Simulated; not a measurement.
A set of 12 reactions (ligand exchange), with CCSD(T)/CBS values in kJ/mol:

```
                                                                  reaction      ΔE
                                   `C[SiH](O)P` + H–F → `C[SiH](F)P` + H₂O   -43.7
                      `C[CH2][SbH][SiH3]` + H₂S → `C[CH2][SbH][SH]` + SiH₄   -20.7
                                     `BC(B)=C` + `NCCN` → `BNCCN` + `BC=C`  -148.5
`N[Si@@H](Cl)[C@H](O)F` + `N[SiH](N)F` → `N[Si@H](F)N[Si@@H](N)Cl` + `OCF`   -99.9
           `S[SiH](Cl)[O][GaH2]` + `CNC` → `C[N](C)[GaH2]` + `O[SiH](S)Cl`    32.9
                    `C[NH][Al]([F])[F]` + HBr → `C[NH][Al]([F])[Br]` + H–F    17.1
                       `C/N=C(\C)BO` + `C=C(N)S` → `C=C(N)SBO` + `C/C=N/C`   -96.4
                         `C[SiH]([GeH3])C#N` + H–F → `C[SiH](F)C#N` + GeH₄  -116.6
                  `C[SiH](C)[SnH3]` + `N=CS` → `N=C[S][SnH3]` + `C[SiH2]C`   -31.5
     `C=[CH][Al]([CH3])[SiH3]` + CH₃NH₂ → `C[NH][Al]([CH3])[SiH3]` + `C=C`   -92.0
                                 `CS[SiH](O)F` + NH₃ → `CS[SiH](N)F` + H₂O    39.6
                      `C/N=C\B1C[SiH2]1` + CH₃OH → `COB1C[SiH2]1` + `C=NC`  -129.1
```

Computed with an electronic-structure code on PBE0-D4/def2-TZVP structures; ΔE is electronic, products minus reactants. CCSD(T)/CBS adds triple-zeta CCSD(T) − MP2 to the extrapolated MP2 energy (def2 sets, frozen cores). This one scheme is used for every species. Double bonds are as drawn, so ΔE can hold a change between cis and trans. Functionals use def2-TZVPP. B3LYP here is the variant with VWN-RPA as its local correlation; programs differ in this. def2 core potentials past Kr. For Br, Ga, Ge, Sb, Sn outer-core shells are correlated without core-valence functions, which leaves a few kJ/mol of doubt a bond. Scalar relativity is left out up to krypton. One conformer a species, not always the lowest.

Give the mean, mean absolute and largest difference (level minus CCSD(T)/CBS, kJ/mol) for: PBE-D4, PBE0-D4, B3LYP-D4, B2PLYP, PBE, r2SCAN, PBE0, HF/def2-TZVPP, SCS-MP2/def2-TZVPP, CCSD(T)/def2-TZVPP, MP2/def2-QZVPP, SCS-MP2/def2-QZVPP, HF/CBS(def2), MP2/CBS(def2). (An estimate is asked.)

Computed: 
| level | mean | mean absolute | largest |
| --- | --- | --- | --- |
| PBE-D4 | 2.5 | 5.6 | 15.0 |
| PBE0-D4 | 1.9 | 4.2 | 10.9 |
| B3LYP-D4 | -0.3 | 3.4 | 7.4 |
| B2PLYP | -1.3 | 4.7 | -12.6 |
| PBE | 2.1 | 5.1 | 15.6 |
| r2SCAN | -0.5 | 3.0 | -6.9 |
| PBE0 | 1.5 | 3.1 | 7.3 |
| HF/def2-TZVPP | -3.2 | 12.9 | -36.0 |
| SCS-MP2/def2-TZVPP | -1.1 | 3.8 | -10.7 |
| CCSD(T)/def2-TZVPP | 0.3 | 2.2 | 3.6 |
| MP2/def2-QZVPP | -1.1 | 1.9 | -5.1 |
| SCS-MP2/def2-QZVPP | -1.4 | 3.5 | -10.7 |
| HF/CBS(def2) | -3.5 | 14.1 | -39.4 |
| MP2/CBS(def2) | -1.2 | 2.1 | -3.8 |

The largest T1 diagnostic in the set is 0.015, for `C[N](C)[GaH2]` (customary mark 0.02).

CCSD(T)/CBS is a level of theory with its own doubt, and the functionals carry their triple-zeta basis error, so these figures describe this set and don't rank the functionals.

Wall times of runs on species here (2 to 15 atoms): PBE-D4/def2-TZVPP single point (45 runs), 0.2 to 12 s each on 2 to 4 threads, plus one NVIDIA H100 GPU for 2 of the runs; PBE0-D4/def2-TZVPP single point (45 runs), 0.15 to 8.1 s each on 2 to 4 threads, plus one NVIDIA H100 GPU for 2 of the runs; CCSD(T)/def2-QZVPP single point (11 runs), 0.75 to 87 s each on 2 threads, plus one NVIDIA H100 GPU for 3 of the runs; MP2/def2-QZVPP single point (33 runs), 3.3 to 54 s each on 2 to 4 threads, plus one NVIDIA H100 GPU for 2 of the runs; CCSD(T)/def2-TZVPP single point (45 runs), 0.25 s to 23 min each on 2 to 4 threads, plus one NVIDIA H100 GPU for 3 of the runs; PBE0-D4/def2-TZVP vibrational analysis (30 runs), 0.8 s to 5.5 min each on 2 to 4 threads. They ran on various AMD EPYC, Arm Neoverse and Intel Xeon processors (where recorded). Some hosts and some GPUs were shared with other jobs. The program was a development build.
